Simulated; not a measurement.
Input (SVWN5/def2-TZVP):

Input:
```yaml
crystal:
  periodic: [false, false, false]
  atoms:
    - {symbol: In, position_ang: [-0.00000000, -0.00000000, -0.03605115]}
    - {symbol: H, position_ang: [0.00000000, 0.00000000, 1.76650620]}
basis:
  gaussian:
    orbitals: def2-TZVP
hamiltonian:
  xc: {name: SVWN5}
magnetization: {spin_polarized: true, initial_magnetization: 2}
relax: {f_tol: 0.003, max_steps: 100}
```

Output:

```
Functional definition: SVWN5
integrals: 0.01 GiB planned
432 factors; their error is unknown
mean field: 0.12 GiB planned
mean field evaluation 1: about -5177.9965 eV, gradient 1.1e1 eV
mean field evaluation 2: about -5177.0815 eV, gradient 1.7e1 eV
mean field evaluation 4: about -5178.5152 eV, gradient 2.3e0 eV
mean field evaluation 8: about -5178.5173 eV, gradient 2.2e0 eV
mean field evaluation 16: about -5178.5448 eV, gradient 2.4e-5 eV
mean field -5178.54481238 eV, -190.3080117112 hartree, gradient 2.4e-5 eV, S^2 2.002837; 1 other end points of the search recorded, 0 dependent functions left out
the calculation of the forces begins
reference -5178.54484676 eV, -190.3080129748 hartree; 12, 10 occupied and 44, 46 virtual orbitals, 432 factors
relax step   1: F+E_penalty+E_count = -5178.54481238 eV  Δ(F+E_penalty+E_count) = +0.000e0 eV  max|allowed force component| = 1.491e-1 eV/Å  Δτ_max = 0.0000 Å  (56 SCF iters, accepted)
these checks for a lower state are left out or cut short: starts, cluster_reference, orbital_swaps, neighbouring_geometries, increment
integrals: 0.01 GiB planned
432 factors; their error is unknown
mean field: 0.12 GiB planned
mean field evaluation 32: about -5178.5464 eV, gradient 2.4e-5 eV
mean field -5178.54642250 eV, -190.3080708820 hartree, gradient 2.4e-5 eV, S^2 2.002682; 0 other end points of the search recorded, 0 dependent functions left out
the calculation of the forces begins
reference -5178.54645686 eV, -190.3080721447 hartree; 12, 10 occupied and 44, 46 virtual orbitals, 432 factors
relax step   2: F+E_penalty+E_count = -5178.54642250 eV  Δ(F+E_penalty+E_count) = -1.610e-3 eV  max|allowed force component| = 3.152e-2 eV/Å  Δτ_max = 0.0132 Å  (27 SCF iters, accepted)
these checks for a lower state are left out or cut short: starts, cluster_reference, orbital_swaps, neighbouring_geometries, increment
integrals: 0.01 GiB planned
432 factors; their error is unknown
mean field: 0.12 GiB planned
mean field -5178.54649069 eV, -190.3080733879 hartree, gradient 2.2e-5 eV, S^2 2.002707; 0 other end points of the search recorded, 0 dependent functions left out
the calculation of the forces begins
reference -5178.54652505 eV, -190.3080746508 hartree; 12, 10 occupied and 44, 46 virtual orbitals, 432 factors
relax step   3: F+E_penalty+E_count = -5178.54649069 eV  Δ(F+E_penalty+E_count) = -6.819e-5 eV  max|allowed force component| = 1.452e-4 eV/Å  Δτ_max = 0.0022 Å  (28 SCF iters, accepted)
integrals: 0.01 GiB planned
432 factors; their error is unknown
mean field: 0.12 GiB planned
mean field evaluation 64: about -5178.2201 eV, gradient 6.4e0 eV
mean field -5178.54649069 eV, -190.3080733879 hartree, gradient 2.2e-5 eV, S^2 2.002707; 4 other end points of the search recorded, 0 dependent functions left out
the calculation of the forces begins
reference -5178.54652505 eV, -190.3080746508 hartree; 12, 10 occupied and 44, 46 virtual orbitals, 432 factors
Total energy: -5178.54652505 eV, -190.3080746508 hartree
Atom 0 at    -0.000000     0.000000    -0.025008 Å, force    -0.000000    -0.000000    -0.000145 eV/Å
Atom 1 at     0.000000    -0.000000     1.755463 Å, force     0.000000     0.000000     0.000145 eV/Å
Dipole moment:     0.000000    -0.000000    -0.027695 e Å
```

This is an excited triplet: at this geometry the singlet lies 1.95 eV lower at CCSD(T)/CBS(def2-TZVPPD,def2-QZVPPD).
